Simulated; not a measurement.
Gas-phase electronic energies from the program, PBE0-D4/def2-TZVP geometries. CBS: MP2 limit from def2 TZ/QZ plus the TZ coupled-cluster correction, frozen cores. This one scheme is used for every species. Functionals use def2-TZVPP. Each species was taken in one conformer, which may not be the lowest.

Consider the substitution at a C–C bond: `CC(F)C1=C[SiH2]1` + `N=CO` → `CC(F)OC=N` + `C1=C[SiH2]1`.

`CC(F)C1=C[SiH2]1`:

```xyz
13

C     1.081   -1.098   -1.118
C     0.643    0.320   -0.827
F    -0.004    0.826   -1.947
C    -0.247    0.415    0.351
C    -0.227    0.046    1.632
Si   -1.763    0.895    1.214
H     0.212   -1.730   -1.304
H     1.730   -1.119   -1.994
H     1.628   -1.500   -0.263
H     1.517    0.962   -0.660
H     0.472   -0.466    2.282
H    -2.013    2.298    1.622
H    -3.030    0.152    1.013
```

`N=CO`:

```xyz
6

N    -1.011   -0.020    0.232
C     0.155   -0.150   -0.222
O     1.199    0.498    0.302
H    -1.674   -0.585   -0.287
H     0.475   -0.772   -1.061
H     0.855    1.029    1.036
```

`CC(F)OC=N`:

```xyz
12

C     0.842   -1.244   -1.140
C    -0.065   -0.619   -0.124
F    -1.333   -1.125   -0.265
O    -0.119    0.763   -0.371
C    -0.492    1.561    0.647
N    -0.752    1.145    1.802
H     0.848   -2.326   -1.007
H     0.491   -1.008   -2.146
H     1.857   -0.866   -1.017
H     0.235   -0.794    0.911
H    -0.516    2.595    0.296
H    -0.996    1.916    2.414
```

`C1=C[SiH2]1`:

Z-matrix (Å, degrees):
```
Si
C 1 1.808
C 1 1.808 2 43.2
H 1 1.482 2 121.6 3 104.1
H 1 1.482 2 121.6 3 -104.1
H 2 1.083 1 155.7 3 -180.0
H 3 1.083 1 155.7 2 -180.0
```

(1) Is it downhill or uphill in electronic energy at CCSD(T)/CBS, and by how much? (An estimate is asked.)

(2) What do these levels give: PBE-D4, r2SCAN-D4, r2SCAN, SCS-MP2/def2-TZVPP, SCS-MP2/def2-QZVPP, MP2/CBS(def2)? (An estimate is asked.)

Largest T1 diagnostic among the species: 0.014.

Answers

(1) The program gave: Uphill: ΔE = +29.5 kJ/mol.

(2) The program gave: PBE-D4 34.3, r2SCAN-D4 28.4, r2SCAN 27.8, SCS-MP2/def2-TZVPP 29.8, SCS-MP2/def2-QZVPP 31.2, MP2/CBS(def2) 36.1 kJ/mol.

In def2-TZVPP, CCSD(T) changes the Hartree–Fock value by +7.7 kJ/mol (the triples alone add +0.3 kJ/mol) and MP2 changes it by +14.3 kJ/mol.

Wall times of runs on species here (6 to 13 atoms): PBE-D4/def2-TZVPP single point (4 runs), 0.9 to 2.8 s each on 2 to 4 threads; PBE0-D4/def2-TZVPP single point (4 runs), 0.85 to 5.5 s each on 2 to 4 threads; PBE0-D4/def2-TZVP relaxation (4 runs), 8 to 32 s each on 2 to 4 threads; PBE0-D4/def2-TZVP vibrational analysis (2 runs), 23 to 27 s each on 2 threads; CCSD(T)/def2-TZVPP single point (4 runs), 8 s to 8.1 min each on 2 to 4 threads; CCSD(T)/def2-QZVPP single point, 9.2 min on 2 threads. They ran on various Arm Neoverse and Intel Xeon processors. The hosts were shared, and the program was a development build.
